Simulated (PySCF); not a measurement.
## What settings do to a single point of [Eu(SH)4]−

The sound run of [Eu(SH)4]− (singlet in the valence; each metal's 4f electrons, 6 of them, lie in its core potential, out of spins and levels) uses PySCF 2.14.0, RKS B3LYP, Eu lcecp-1-SVP with ECP52, S def2-SVP, H def2-SVP; non-relativistic Hamiltonian with scalar-relativistic core potentials where named; density fitting; no spin-orbit coupling, grid (50, 194), threshold 1e-8 Eh and 55 cycles, at the relaxed geometry:

```xyz
9

Eu    0.0000    0.0000   -0.0001
S     1.4866    1.6229    1.5824
H     1.8871    0.5415    2.3010
S    -1.4866   -1.6229    1.5824
H    -1.8871   -0.5415    2.3010
S     1.6228   -1.4866   -1.5826
H     0.5413   -1.8874   -2.3008
S    -1.6228    1.4866   -1.5826
H    -0.5413    1.8874   -2.3008
```

There Eu1 has a Mulliken charge of 0.53 e and the dipole about the centre of mass is 0.00 D. Each run below changes one thing and starts from free metal ions and neutral atoms unless it says otherwise; with 55 cycles, smearing, a level shift and second-order steps follow where DIIS fails, and their cycles count. Energy shifts count from the sound run. On f atoms grids over 110 angular points are at least (60, 302).

```tsv
change	outcome	cycles	energy shift (eV)	largest force component (eV/Å)	charge on Eu1 (e)	dipole about the centre of mass (D)
threshold 0.001	converged	6	0.0001	0.03	0.52	0.00
spin (2S) set to 1, limit 95 cycles	refused	–	–	–	–	–
start from a density of up to 30 smeared cycles (not counted)	converged	6	0.0000	0.02	0.53	0.00
grid (10, 14)	converged	9	-7.37	4.20	0.44	0.00
```

(1) How does the run with this change end: all coordinates × 1.12?

Unsound on purpose, so not properties of the compound: grid (10, 14).

Forces carry noise of the integration grid, about 0.01 to 0.03 eV/Å.

An lcecp potential fixes the number of 4f electrons, so in runs with it no electron can move into or out of that shell.

## Answers

(1) outcome converged, cycles 10, energy shift (eV) 2.26, largest force component (eV/Å) 3.08, charge on Eu1 (e) 0.68, dipole about the centre of mass (D) 0.00.

Time and hardware: 6 of the runs behind this (PySCF; inputs of 9 atoms) took 5.3 s to 3.2 min of wall time each (median 8.5 s), on 2 threads of Intel Xeon Platinum 8375C (Ice Lake). The hosts were shared with other jobs.
